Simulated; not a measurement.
U4+, 88 electrons, occupied as [Rn] 5f2.

Calculated with a radial shooting solver on a logarithmic mesh with Libxc functionals: Dirac Kohn-Sham, PBE, spin-unpolarised, spherical densities, point nucleus; open shells fill j = l - 1/2 first.

Energy parts (eV):
total: -764105.73
kinetic: 937856.25
electron-nucleus: -1970543.17
Hartree: 281573.86
exchange-correlation: -12992.67

Orbitals (lengths in bohr, moments of r in powers of bohr; <r^-3> diverges for s and p1/2):
\begin{tabular}{lrrrr}
orbital & occ. & eigenvalue (eV) & <r^-3> & <r^2> \\ \hline
1s1/2 & 2 & -115873.4 & - & 0.0002613 \\
2s1/2 & 2 & -21670.49 & - & 0.003852 \\
2p1/2 & 2 & -20891.28 & - & 0.002656 \\
2p3/2 & 4 & -17061.48 & 35330 & 0.003822 \\
3s1/2 & 2 & -5498.743 & - & 0.02492 \\
3p1/2 & 2 & -5145.955 & - & 0.02240 \\
3p3/2 & 4 & -4263.484 & 8762 & 0.02853 \\
3d3/2 & 4 & -3707.456 & 1559 & 0.02141 \\
3d5/2 & 6 & -3528.546 & 1200 & 0.02304 \\
4s1/2 & 2 & -1429.668 & - & 0.1157 \\
4p1/2 & 2 & -1270.978 & - & 0.1154 \\
4p3/2 & 4 & -1040.903 & 2310 & 0.1430 \\
4d3/2 & 4 & -788.9539 & 385.4 & 0.1425 \\
4d5/2 & 6 & -746.6687 & 288.7 & 0.1513 \\
4f5/2 & 6 & -415.6785 & 71.17 & 0.1452 \\
4f7/2 & 8 & -404.6624 & 66.61 & 0.1496 \\
5s1/2 & 2 & -347.1555 & - & 0.4978 \\
5p1/2 & 2 & -285.6512 & - & 0.5414 \\
5p3/2 & 4 & -231.1714 & 545.4 & 0.6704 \\
5d3/2 & 4 & -141.2636 & 75.30 & 0.8494 \\
5d5/2 & 6 & -133.1456 & 55.67 & 0.9043 \\
6s1/2 & 2 & -83.7555 & - & 2.327 \\
6p1/2 & 2 & -65.3524 & - & 2.835 \\
6p3/2 & 4 & -55.4797 & 97.22 & 3.558 \\
5f5/2 & 2 & -39.9567 & 6.604 & 2.067 \\
5f7/2 & 0 & -38.9850 & 6.073 & 2.151 \\
\end{tabular}

The highest occupied level is 5f5/2 at -39.957 eV. For comparison, the ionisation energy in NIST's Atomic Spectra Database is 46 eV (theoretical). In exact Kohn-Sham theory the highest level is minus the ionisation energy, but local and semilocal functionals leave it too shallow, through self-interaction and a potential that decays too fast; potentials with the right tail come closer.

Beside tabulated values, note that spin-unpolarised runs miss the spin-polarisation part of the exchange energy of open shells.

Timing: the calculation behind this took 0.2 s of wall time on one thread (processor not recorded).
